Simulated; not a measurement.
One change: `C[O][Mo]([F])([F])([F])([Cl])[O]C` becomes `C[O][Mo]([F])([F])([F])([F])[O]C`.

PBE0-D4/def2-TZVP geometries, multiplicity 1. Each molecule was computed in one conformer, which needn't be the lowest.

Elements past krypton have def2 core potentials.

| property | `C[O][Mo]([F])([F])([F])([Cl])[O]C` |
| --- | --- |
| size of the dipole moment (ωB97M-V/def2-TZVPP) / D | 4.31 |
| LUMO energy (PBE0/def2-TZVPP) / eV | -4.05 |
| HOMO energy (ωB97M-V/def2-TZVPP) / eV | -11.12 |
| LUMO energy (B3LYP/def2-TZVPP) / eV | -4.23 |
| LUMO energy (PBE/def2-TZVPP) / eV | -4.49 |
| HOMO energy (B3LYP/def2-TZVPP) / eV | -8.59 |

(1) What does the change do to each property? (An estimate is asked.)

Results:

(1) Computed: 
```csv
property,`C[O][Mo]([F])([F])([F])([F])[O]C`,shift
size of the dipole moment (ωB97M-V/def2-TZVPP) / D,4.29,-0.02
LUMO energy (PBE0/def2-TZVPP) / eV,-3.71,0.34
HOMO energy (ωB97M-V/def2-TZVPP) / eV,-11.97,-0.85
LUMO energy (B3LYP/def2-TZVPP) / eV,-3.93,0.30
LUMO energy (PBE/def2-TZVPP) / eV,-4.18,0.31
HOMO energy (B3LYP/def2-TZVPP) / eV,-9.41,-0.82
```

With PBE0 the HOMO falls by 0.78 eV and the LUMO rises by 0.34 eV, so the gap widens by about 1.12 eV. PBE moves the HOMO by -0.63 eV and ωB97M-V by -0.85 eV. Dipoles are sizes alone; their direction can turn.

B3LYP here is the variant with VWN-RPA as its local correlation; programs differ in this.

Wall times of runs on species here (15 atoms): PBE0-D4/def2-TZVPP single point (2 runs), 3.7 to 11 s each; B97M-V/def2-TZVPP single point (2 runs), 4.9 to 14 s each; PBE0-D4/def2-TZVP relaxation (2 runs), 50 to 76 s each; PBE0-D4/def2-TZVP vibrational analysis (2 runs), 97 s to 3.4 min each. They ran on one NVIDIA H100 GPU, with 4 threads of AMD EPYC 7R13. The hosts and some GPUs were shared, and the program was a development build.
